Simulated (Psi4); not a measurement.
Here is a job for Psi4.
```
memory 2 GB

molecule mol {
1 2
  O     1.241000   -0.787300    0.342000
  C     0.605400    0.297000   -0.049000
  O     1.087200    1.344500   -0.345400
  C    -0.930400    0.018900   -0.075100
  F    -1.374400   -0.334200    1.135200
  F    -1.611400    1.092800   -0.461800
  F    -1.222700   -0.977000   -0.917300
  H     2.205300   -0.654600    0.371500
}

set basis 3-21g
set reference uhf
set stability_analysis follow
set scf_type pk

energy('scf')
print_variables()
```

### Question
Predict the total energy from Psi4 with HF/3-21G.

### Answer
-521.0925 Eh

### Question
Estimate the <S^2> that HF/3-21G returns for this input.

### Answer
0.770

### Question
What is the computed nuclear repulsion energy (HF/3-21G)?

### Answer
336.7049 Eh

### Question
What number of basis functions does HF/3-21G give?

### Answer
65

These values belong to the state on which the SCF converged, which isn't shown to be the lowest.
